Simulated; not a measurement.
# Nudged elastic band run: B16N17

The input (input.yaml):

```yaml
crystal:
  lattice:
    - [10.04, 0.0, 0.0]
    - [-5.02, 8.694895, 0.0]
    - [0.0, 0.0, 11.0]
  atoms:
    - { symbol: B, position: [0.00101248, -0.00090726, 0.08889996] }
    - { symbol: "N", position: [0.16751757, 0.08248095, 0.08032883] }
    - { symbol: B, position: [0.00036779, 0.24853701, 0.08521286] }
    - { symbol: "N", position: [0.16722088, 0.33242045, 0.08466542] }
    - { symbol: B, position: [0.00092612, 0.49881275, 0.08886808] }
    - { symbol: "N", position: [0.16723639, 0.58227289, 0.08773438] }
    - { symbol: B, position: [0.00100265, 0.75072204, 0.0945351] }
    - { symbol: "N", position: [0.16741031, 0.83228941, 0.08442792] }
    - { symbol: B, position: [0.2503879, -0.00114766, 0.08125083] }
    - { symbol: "N", position: [0.41727635, 0.08235458, 0.08006761] }
    - { symbol: B, position: [0.24919759, 0.24806835, 0.08142468] }
    - { symbol: "N", position: [0.41628233, 0.33138206, 0.08330136] }
    - { symbol: B, position: [0.25008579, 0.49881195, 0.08886475] }
    - { symbol: "N", position: [0.41704173, 0.58192418, 0.09639059] }
    - { symbol: B, position: [0.25069991, 0.74920248, 0.08530439] }
    - { symbol: "N", position: [0.41707639, 0.83229233, 0.08442277] }
    - { symbol: B, position: [0.50066622, -0.00114438, 0.08124629] }
    - { symbol: "N", position: [0.667163, 0.08248021, 0.0803213] }
    - { symbol: B, position: [0.50013191, 0.24806473, 0.08222771] }
    - { symbol: "N", position: [0.66729717, 0.33137882, 0.08330383] }
    - { symbol: B, position: [0.494188, 0.49462676, 0.0983932] }
    - { symbol: "N", position: [0.66361091, 0.57502355, 0.11789743] }
    - { symbol: B, position: [0.50191745, 0.75072471, 0.09452259] }
    - { symbol: "N", position: [0.66636154, 0.83482297, 0.09989318] }
    - { symbol: B, position: [0.75027981, -0.00090836, 0.08889555] }
    - { symbol: "N", position: [0.91749916, 0.0827985, 0.08842953] }
    - { symbol: B, position: [0.75107077, 0.24806781, 0.08142198] }
    - { symbol: "N", position: [0.91740046, 0.33242164, 0.08466366] }
    - { symbol: B, position: [0.75263746, 0.49462202, 0.09840796] }
    - { symbol: "N", position: [0.9170801, 0.58192304, 0.0964068] }
    - { symbol: B, position: [0.75468609, 0.7571764, 0.13115721] }
    - { symbol: "N", position: [0.92066011, 0.83482472, 0.09990068] }
    - { symbol: "N", position: [0.70318716, 0.65415327, 0.24175727], spin: 0.48 }
magnetization:
  spin_polarized: true
basis:
  ecutwfc: 420.0
kpoints:
  mp_grid: { grid: [1, 1, 1] }
hamiltonian:
  xc: pbe
scf:
  occupations: { method: gaussian, width: 0.05 }
  lower_state_search: "off"
neb:
  images: 5
  f_tol: 0.03
  initial_path: linear
  max_iterations: 37
  spring: 1.0
  final_atoms:
    - { symbol: B, position: [0.00468609, 0.0071764, 0.13115721] }
    - { symbol: "N", position: [0.17066011, 0.08482472, 0.09990068] }
    - { symbol: B, position: [0.00027981, 0.24909164, 0.08889555] }
    - { symbol: "N", position: [0.16749916, 0.3327985, 0.08842953] }
    - { symbol: B, position: [0.00107077, 0.49806781, 0.08142198] }
    - { symbol: "N", position: [0.16740046, 0.58242164, 0.08466366] }
    - { symbol: B, position: [0.00263746, 0.74462202, 0.09840796] }
    - { symbol: "N", position: [0.1670801, 0.83192304, 0.0964068] }
    - { symbol: B, position: [0.25100265, 0.00072204, 0.0945351] }
    - { symbol: "N", position: [0.41741031, 0.08228941, 0.08442792] }
    - { symbol: B, position: [0.25101248, 0.24909274, 0.08889996] }
    - { symbol: "N", position: [0.41751757, 0.33248095, 0.08032883] }
    - { symbol: B, position: [0.25036779, 0.49853701, 0.08521286] }
    - { symbol: "N", position: [0.41722088, 0.58242045, 0.08466542] }
    - { symbol: B, position: [0.25092612, 0.74881275, 0.08886808] }
    - { symbol: "N", position: [0.41723639, 0.83227289, 0.08773438] }
    - { symbol: B, position: [0.50069991, -0.00079752, 0.08530439] }
    - { symbol: "N", position: [0.66707639, 0.08229233, 0.08442277] }
    - { symbol: B, position: [0.5003879, 0.24885234, 0.08125083] }
    - { symbol: "N", position: [0.66727635, 0.33235458, 0.08006761] }
    - { symbol: B, position: [0.49919759, 0.49806835, 0.08142468] }
    - { symbol: "N", position: [0.66628233, 0.58138206, 0.08330136] }
    - { symbol: B, position: [0.50008579, 0.74881195, 0.08886475] }
    - { symbol: "N", position: [0.66704173, 0.83192418, 0.09639059] }
    - { symbol: B, position: [0.75191745, 0.00072471, 0.09452259] }
    - { symbol: "N", position: [0.91636154, 0.08482297, 0.09989318] }
    - { symbol: B, position: [0.75066622, 0.24885562, 0.08124629] }
    - { symbol: "N", position: [0.917163, 0.33248021, 0.0803213] }
    - { symbol: B, position: [0.75013191, 0.49806473, 0.08222771] }
    - { symbol: "N", position: [0.91729717, 0.58137882, 0.08330383] }
    - { symbol: B, position: [0.744188, 0.74462676, 0.0983932] }
    - { symbol: "N", position: [0.91361091, 0.82502355, 0.11789743] }
    - { symbol: "N", position: [0.95318716, 0.90415327, 0.24175727] }
  order_check: true
```

Run as:

```bash
$ dft run input.yaml --threads 2 --pin off --max-ram 5120MiB --backend cpu --events-out ev --progress --plain --runs-dir out
```

Output, in part (warnings, iteration lines):

```
NEB end point (image 0): max|allowed force component| = 7.055e-3 eV/Å (the criterion of neb.relax_end_points is 1.000e-2)
NEB end point (image 6): max|allowed force component| = 7.055e-3 eV/Å (the criterion of neb.relax_end_points is 1.000e-2)
NEB iter   1: max|band force component| = 2.400e0 eV/Å  barrier→ = 1.6421 eV  barrier← = 1.6421 eV  Δτ_max = 0.1713 Å  (108 SCF iters)
NEB iter   2: max|band force component| = 1.487e0 eV/Å  barrier→ = 1.2075 eV  barrier← = 1.2075 eV  Δτ_max = 0.2000 Å  (56 SCF iters)
NEB iter   3: max|band force component| = 8.949e-1 eV/Å  barrier→ = 0.7135 eV  barrier← = 0.7135 eV  Δτ_max = 0.0971 Å  (56 SCF iters)
NEB iter   4: max|band force component| = 1.979e0 eV/Å  barrier→ = 0.5979 eV  barrier← = 0.5979 eV  CI = image 1  Δτ_max = 0.1986 Å  (53 SCF iters)
NEB iter   5: max|band force component| = 1.730e0 eV/Å  barrier→ = 1.4120 eV  barrier← = 1.4120 eV  CI = image 1  Δτ_max = 0.1996 Å  (60 SCF iters)
NEB iter   6: max|band force component| = 1.987e0 eV/Å  barrier→ = 1.1368 eV  barrier← = 1.1368 eV  CI = image 1  Δτ_max = 0.1017 Å  (58 SCF iters)
NEB iter   7: max|band force component| = 1.433e0 eV/Å  barrier→ = 1.3510 eV  barrier← = 1.3510 eV  CI = image 1  Δτ_max = 0.1075 Å  (56 SCF iters)
NEB iter   8: max|band force component| = 8.076e-1 eV/Å  barrier→ = 1.3867 eV  barrier← = 1.3867 eV  CI = image 1  Δτ_max = 0.0518 Å  (57 SCF iters)
[... lines left out ...]
NEB iter  11: max|band force component| = 8.850e-2 eV/Å  barrier→ = 1.3944 eV  barrier← = 1.3944 eV  CI = image 1  Δτ_max = 0.0224 Å  (45 SCF iters)
NEB iter  12: max|band force component| = 8.217e-2 eV/Å  barrier→ = 1.3943 eV  barrier← = 1.3943 eV  CI = image 1  Δτ_max = 0.0102 Å  (46 SCF iters)
NEB iter  13: max|band force component| = 4.082e-2 eV/Å  barrier→ = 1.3942 eV  barrier← = 1.3942 eV  CI = image 1  Δτ_max = 0.0103 Å  (38 SCF iters)
```

The run converged. The profile has 2 maxima (images 1, 4) with wells between them (image 2): this band takes more than one step, which may be the mechanism or a detour left from its start path. Neighbouring images differ by up to 1.4 eV, so the band resolves the path poorly. By the program's own check the climbing image is of a kind that is not told: a solve is, or may be, on another electronic state. Limits of this set-up: coarse k mesh, slab without dipole correction.

Final band (atoms are numbered from 1 in the order of the input):

```
image  path coordinate (Å)  energy (eV)  N22–N33 (Å)  B31–N33 (Å)  B1–N33 (Å)
    0                 0.00         0.00         1.53         1.51        3.66
    1                 0.80         1.39         2.09         1.48        3.07
    2                 1.46         0.03         2.50         1.50        2.53
    3                 2.12         0.11         2.57         1.53        2.25
    4                 2.78         0.31         2.72         1.64        1.63
    5                 3.45         0.11         3.22         2.26        1.53
    6                 4.11         0.00         3.54         2.47        1.51
```

Run time: 20 min on 2 threads of Arm Neoverse V1, with other jobs on the host, peak memory 2.2 GiB.
